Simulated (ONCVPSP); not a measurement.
Plane-wave convergence, ONCV potential for lanthanum

ONCVPSP 4.0.1 input, shortened (lines: element, Z, core and valence counts, functional; n l f; lmax; l rc ep ncon nbas qcut; lloc lpopt rc5 dvloc0; l nproj debl; icmod fcfact rcfact), PBEsol, scalar-relativistic:

```
  La 57.00    9    5  -116133      upf
    1    0    2.00
    2    0    2.00
    2    1    6.00
    3    0    2.00
    3    1    6.00
    3    2   10.00
    4    0    2.00
    4    1    6.00
    4    2   10.00
    5    0    2.00
    5    1    6.00
    5    2    1.00
    6    0    1.50
    6    1    0.50
    3
    0    3.00    0.00    4    8    3.90
    1    3.40    0.00    4    9    4.30
    2    3.90    0.00    4    9    4.20
    3    3.55    0.46    4    7    3.20
    4    5    1.90   -1.00
    0    2    0.60
    1    2    1.90
    2    1    1.60
    3    2    3.80
    0    0.00    0.00
```

In the f channel the program set the typed energies aside and used -0.182, 3.618 Ha.

For each optimised wave give the share of its norm inside rc, the residual kinetic energy above qcut (Ha) and the cutoffs (Ha) for errors of 10, 1, 0.1 and 0.01 mHa per electron.

```tsv
wave	norm inside rc	residual KE	10 mHa	1 mHa	0.1 mHa	0.01 mHa
5s	0.989	1.6e-06	2.0	2.8	5.2	6.8
6s	0.162	1.3e-05	1.7	3.2	6.3	8.0
5p	0.982	2.0e-08	3.9	5.2	6.4	7.3
6p	0.089	2.0e-08	2.6	4.1	5.3	6.4
5d	0.801	3.4e-08	3.8	5.1	6.3	7.0
f projector 1	0.990	8.0e-02	13.3	16.7	23.0	35.5
f projector 2	0.207	3.3e-01	12.2	20.1	23.8	33.2
```

The occupied waves need 5.2 Ha and 6.4 Ha for 1 and 0.1 mHa. The cutoffs count occupied waves only; projector 2 of the f channel, the hardest unoccupied one, needs 20 Ha at the loose tolerance. Note: no bound ghost flagged but for a GHOST(-) flag that falls on a real empty level of the atom; GHOST(+) flagged for s at 35.3 eV, f at 266.6 eV.

The ONCVPSP run behind this took 6.8 s on one thread (processor not recorded).
